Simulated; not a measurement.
Reaction (hydrogenolysis of a C–Si bond): `C[CH]([SiH3])[SnH3]` + H₂ → `C[CH2][SnH3]` + SiH₄

Computed with an electronic-structure code on PBE0-D4/def2-TZVP structures; ΔE is electronic, products minus reactants. CBS: MP2 limit from def2 TZ/QZ plus the TZ coupled-cluster correction, frozen cores. This one scheme is used for every species. Functionals use def2-TZVPP. B3LYP here is the variant with VWN-RPA as its local correlation; programs differ in this. def2 core potentials past Kr. For Sn outer-core shells are correlated without core-valence functions, which leaves a few kJ/mol of doubt a bond.

```tsv
level	ΔE (kJ/mol)	difference from CCSD(T)/CBS
PBE-D4	-18.8	-1.1
r2SCAN-D4	-20.4	-2.7
PBE0-D4	-21.9	-4.2
B3LYP-D4	-24.7	-7.0
ωB97X-V	-25.2	-7.5
PBE	-28.8	-11.1
r2SCAN	-23.0	-5.3
B3LYP	-40.7	-23.0
HF/def2-TZVPP	-54.1	-36.4
SCS-MP2/def2-TZVPP	-22.9	-5.2
CCSD/def2-TZVPP	-28.7	-11.0
CCSD(T)/def2-TZVPP	-22.7	-5.0
HF/def2-QZVPP	-53.7	-36.0
MP2/def2-QZVPP	-11.1	6.6
SCS-MP2/def2-QZVPP	-20.2	-2.5
HF/CBS(def2)	-53.7	-36.0
CCSD(T)/CBS	-17.7	0
```

Largest T1 diagnostic among the species: 0.012.

In def2-TZVPP, CCSD(T) changes the Hartree–Fock value by +31.5 kJ/mol (the triples alone add +6.0 kJ/mol) and MP2 changes it by +40.0 kJ/mol. The D4 term adds +16.0 kJ/mol with B3LYP and +8.8 kJ/mol with PBE0; it sums over pairs of atoms, weighted by their polarisabilities, and B3LYP, whose exchange is more repulsive, gets the larger term.

CCSD(T)/CBS has its own doubt, a few kJ/mol and more with outer-core shells, so smaller differences from it don't rank the levels.

Wall-clock times of runs on species here (2 to 14 atoms): PBE0-D4/def2-TZVPP single point (4 runs), 0.05 to 3 s each on 2 to 4 threads, plus one NVIDIA H100 GPU for one of the runs; PBE0-D4/def2-TZVP vibrational analysis (3 runs), 0.15 to 83 s each on 2 to 4 threads. They ran on AMD EPYC 7R13 or Arm Neoverse V2 (where recorded). Some hosts and some GPUs were shared, and the program was a development build.
